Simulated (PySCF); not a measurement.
These compounds are isomers of formula C₄H₁₁NO₃Si.

A. `CO[SiH](OC)N(C)C=O`
B. SMILES O([SiH2]N(C)C)CC(=O)O
C. `CO[Si@@H](N)O[C@H](C)C=O`

Spectrum 1. $^{1}$H NMR (500 MHz, computed): δ 8.41 (s, 1H), 5.02 (s, 1H), 4.06 (s, 6H), 3.00 (s, 3H). $^{13}$C{$^{1}$H} NMR (computed): δ 176.1 (CH), 53.4 (CH3), 29.0 (CH3).

Spectrum 2. $^{1}$H NMR (500 MHz, computed): δ 10.01 (d, 1H), 4.98 (s, 1H), 3.85 (m, 1H), 3.77 (s, 3H), 1.31 (d, 3H), 0.67 (br s, 2H). $^{13}$C{$^{1}$H} NMR (computed): δ 214.5 (CH), 75.1 (CH), 49.7 (CH3), 20.1 (CH3).

Spectrum 3. $^{1}$H NMR (500 MHz, computed): δ 6.20 (br s, 1H), 4.95 (s, 2H), 4.59 (s, 2H), 2.62 (s, 6H). $^{13}$C{$^{1}$H} NMR (computed): δ 177.6 (C), 61.7 (CH2), 38.2 (CH3).

- GFN2-xTB structure
- PBE0/pcSseg-1 with gauge-including orbitals
- run in PySCF 2.14.0 with density-fitted response routines
- isolated molecule, non-relativistic, fast rotation and ring inversion assumed for equivalent nuclei, one conformer

δ = σ(ref) − σ, references computed at the same level: $^{1}$H, $^{13}$C against TMS. Where no couplings were computed, multiplicities follow the n + 1 count of equivalent neighbours, and m marks all less simple cases (inequivalent or close neighbours, rings, F or P nearby). Acid and N–H amide carbonyl carbons lie up to 10 ppm further downfield in solution (hydrogen bonding). Shifts are as computed. Against solution values, carbons near 30 ppm lie about +3 ppm off and those near 130 ppm about +5 ppm. Of 1309 compounds with measured shifts, 239 miss one by over three times the rms of a fit or turn the order of signals round; such compounds aren't used in these exercises. OH and NH positions are gas-phase values without hydrogen bonding to other molecules.

Which spectrum belongs to which compound?

## Answers

1–A, 2–C, 3–B.

- Spectrum 1 (A): 3 $^{13}$C signals; δC 176.1 is an amide carbonyl carbon; δC 53.4 is a methyl carbon bonded to O.
- Spectrum 2 (C): 4 $^{13}$C signals; δC 214.5 is an aldehyde carbonyl carbon; δC 75.1 is an sp3 CH bonded to O, α to a carbonyl.
- Spectrum 3 (B): 3 $^{13}$C signals; δC 177.6 is a carboxylic acid carbon; δC 61.7 is an sp3 CH2 bonded to O, α to a carbonyl.

Run times: 3 timed runs behind this (PBE0/pcSseg-1 NMR shielding; inputs of 20 atoms) took 47 to 80 s of wall time each, on one thread of Arm Neoverse N1 or Arm Neoverse V1. The hosts were shared, so the times are rough.
